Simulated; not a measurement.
Results of a calculation; reference values are marked as such.
The americium ion Am3+, configuration [Hg] 5f8 6p4 (not the ground configuration). Code: a radial shooting solver on a logarithmic mesh with Libxc functionals. Model: scalar-relativistic Kohn-Sham, r2SCAN, spin-unpolarised, spherical densities, finite nucleus; meta-GGA in the generalised Kohn-Sham scheme; Fermi nuclear charge, rms radius 5.9048 fm.

X-ray form factor f0, the Fourier transform of the density (f0(0) = 92):

| sin(theta)/lambda (1/angstrom) | f0 (electrons) |
|---|---|
| 0.05 | 91.092 |
| 0.1 | 88.543 |
| 0.15 | 84.804 |
| 0.2 | 80.420 |
| 0.25 | 75.865 |
| 0.3 | 71.457 |
| 0.4 | 63.625 |
| 0.5 | 57.163 |
| 0.6 | 51.774 |
| 0.8 | 43.258 |
| 1 | 36.865 |
| 1.25 | 30.675 |
| 1.5 | 25.662 |
| 2 | 18.508 |

The calculation behind this took 0.17 s on one thread (processor not recorded).
